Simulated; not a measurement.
`[CH3][Al]([NH2])[CH]=O` and `[CH3][Al]([NH2])[OH]` differ in one atom or group.

PBE0-D4/def2-TZVP geometries, multiplicity 1. Each molecule was computed in one conformer, which needn't be the lowest.

| property | `[CH3][Al]([NH2])[CH]=O` |
| --- | --- |
| size of the dipole moment (B3LYP/def2-TZVPP) / D | 3.28 |
| HOMO–LUMO gap (PBE/def2-TZVPP) / eV | 2.16 |
| HOMO–LUMO gap (B3LYP/def2-TZVPP) / eV | 4.19 |
| LUMO energy (PBE0/def2-TZVPP) / eV | -1.62 |
| size of the dipole moment (ωB97M-V/def2-TZVPP) / D | 3.28 |
| HOMO energy (ωB97M-V/def2-TZVPP) / eV | -8.56 |

Q: What does the change do to each property? (Best estimate.)

A: the program gave:
```json
{"property": "size of the dipole moment (B3LYP/def2-TZVPP) / D", "`[CH3][Al]([NH2])[OH]`": "1.82", "shift": "-1.46"}
{"property": "HOMO–LUMO gap (PBE/def2-TZVPP) / eV", "`[CH3][Al]([NH2])[OH]`": "5.18", "shift": "3.02"}
{"property": "HOMO–LUMO gap (B3LYP/def2-TZVPP) / eV", "`[CH3][Al]([NH2])[OH]`": "6.83", "shift": "2.64"}
{"property": "LUMO energy (PBE0/def2-TZVPP) / eV", "`[CH3][Al]([NH2])[OH]`": "0.13", "shift": "1.75"}
{"property": "size of the dipole moment (ωB97M-V/def2-TZVPP) / D", "`[CH3][Al]([NH2])[OH]`": "1.82", "shift": "-1.46"}
{"property": "HOMO energy (ωB97M-V/def2-TZVPP) / eV", "`[CH3][Al]([NH2])[OH]`": "-9.69", "shift": "-1.13"}
```

With PBE0 the HOMO falls by 1.02 eV and the LUMO rises by 1.75 eV, so the gap widens by about 2.77 eV. PBE moves the HOMO by -1.02 eV and ωB97M-V by -1.13 eV. Dipoles are sizes alone; their direction can turn.

B3LYP here is the variant with VWN-RPA as its local correlation; programs differ in this.

Positive LUMOs are unbound, so they and the gaps depend on the basis.

Wall-clock times of runs on species here (10 to 11 atoms): PBE0-D4/def2-TZVPP single point (2 runs), 2.5 to 2.8 s each on 2 to 4 threads; B97M-V/def2-TZVPP single point, 7 s on 2 threads; wB97M-V/def2-TZVPP single point (2 runs), 10 to 11 s each on 2 to 4 threads; PBE0-D4/def2-TZVP relaxation (2 runs), 21 s to 1.7 min each on 2 to 4 threads; PBE0-D4/def2-TZVP vibrational analysis, 2.2 min on 2 threads. The processor was Arm Neoverse V1 (where recorded). Some hosts were shared with other jobs. The program was a development build.
